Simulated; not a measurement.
Reactions of `F[SiH2]CBr`.

Isolated molecules relaxed with PBE0-D4/def2-TZVP; ΔE leaves out vibrations. CCSD(T)/CBS adds triple-zeta CCSD(T) − MP2 to the extrapolated MP2 energy (def2 sets, frozen cores). This one scheme is used for every species. Functionals use def2-TZVPP. For Br, Ge outer-core shells are correlated without core-valence functions, which leaves a few kJ/mol of doubt a bond. Scalar relativity is left out up to krypton. Each species was taken in one conformer, which may not be the lowest.

```
                                                                   reaction  B2PLYP (kcal/mol)  CCSD(T)/CBS(def2) (kcal/mol)
                                           `F[SiH2]CBr` → `FCBr` + `[SiH2]`              106.2                         109.0
                    `F[SiH2]CBr` + `C[SiH2]Cl` → `F[SiH2]C[SiH2]Cl` + `CBr`               -2.7                          -2.8
                                    `F[SiH2]CBr` + CH₄ → `C[SiH2]CBr` + H–F               34.3                          31.6
                                  `F[SiH2]CBr` + CH₃OH → `COC[SiH2]F` + HBr                9.2                          10.0
`F[SiH2]CBr` + `[CH3][Al]([NH2])[Br]` → `[CH3][Al]([NH2])[SiH2]F` + `BrCBr`               58.7                          59.5
    `F[SiH2]CBr` + `F[SiH](F)[GeH3]` → `F[SiH2][SiH](F)F` + `[GeH3][CH2]Br`               10.7                          10.7
                                  `F[SiH2]CBr` + `CF` → `FC[SiH2]CBr` + H–F               37.6                          35.2
                                                `F[SiH2]CBr` → `FC[SiH2]Br`               21.3                          21.8
                   `F[SiH2]CBr` + `[AlH2][Cl]` → `F[SiH2][AlH][Cl]` + `CBr`                1.3                           1.8
                                              `F[SiH2]CBr` → `FC([SiH3])Br`               55.6                          56.6
```

Largest T1 diagnostic: 0.014, for `[SiH2]`.

Wall-clock times of runs on species here (2 to 12 atoms): PBE0-D4/def2-TZVPP single point (24 runs), 0.15 to 6 s each; PBE0-D4/def2-TZVP vibrational analysis (20 runs), 0.9 s to 2.2 min each. They ran on 2 to 4 threads of various AMD EPYC, Arm Neoverse and Intel Xeon processors (where recorded). Some hosts were shared with other jobs. The program was a development build.
